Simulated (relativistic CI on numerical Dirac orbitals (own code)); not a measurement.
Method of calculation: Dirac-Coulomb-Breit CI, orbitals from a KLI potential per configuration, model QED, unscaled Slater integrals (own radial code, finite nucleus).

The strongest absorption lines from the ground level of an ion, among the configurations computed and to levels below about 20000 eV (vacuum wavelength in Å, gf): 0.8261 (0.025), 0.8654 (0.073), 1.0818 (0.042), 1.2293 (0.28), 1.4794 (4.9e-05), 2.8297 (0.00026), 3.3318 (1.2), 41.458 (0.033).

Task: Which ion is it?
A. Sg XCV
B. Fl CV
C. Cf LXXXVII
D. Fl CIII

Result: D. Fl CIII has 12 electrons and the ground level 3s² ¹S0; the strongest line goes to 3s3p ¹P°1. The pattern of lines fixes the number of electrons, and along that sequence the line energies rise steadily with the charge (about as its square where n changes within one kind of shell, about linearly where n is kept but much faster in heavy ions where fine structure, which grows about as Z⁴, sets the gap, and irregularly where shells cross), which fixes Z. Configurations outside the model, such as inner-shell arrays, can give stronger lines. At this charge energies of transitions that change n are usually good to better than 1 %, and those within a shell (Δn = 0) to a few per cent.

LS names give the leading component of a level, which can be under half, so a name can repeat, a term be missing and a line seem to break the LS rules.

Run time: the run behind this took 1.3 s of wall time on one thread (processor not recorded).
